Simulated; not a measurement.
All-electron atom: the zinc ion Zn2+ in [Ar] 3d10. All-electron calculation, Dirac Kohn-Sham, XLYP, spin-unpolarised, spherical densities, finite nucleus; Fermi nuclear charge, rms radius 3.9283 fm. Program: a radial shooting solver on a logarithmic mesh with Libxc functionals.

Radial electron density D(r) = 4 pi r^2 rho(r):

r (bohr),D(r) (e/bohr)
0.002205,1.144
0.002894,1.866
0.003799,3.006
0.004987,4.759
0.006545,7.369
0.008591,11.08
0.01128,16.05
0.0148,22.11
0.01943,28.58
0.0255,34.05
0.03347,36.70
0.04394,35.45
0.05767,31.59
0.0757,29.30
0.09936,32.53
0.1294,39.27
0.1698,41.68
0.2229,33.82
0.2926,22.57
0.384,19.69
0.5041,23.78
0.6617,23.35
0.8685,15.83
1.14,7.735
1.496,2.975
1.964,0.9425
2.578,0.2270
3.384,0.03446
4.441,0.002455

D(r) has 3 maxima, at r = 0.0351, 0.159, 0.573 bohr, and minima at 0.0751, 0.360 bohr, inside which lie 2.10, 10.93 electrons.

Cost: the calculation behind this took 0.16 s of wall time on one thread of Arm Neoverse N1. The host was shared with other jobs, which can slow a run.
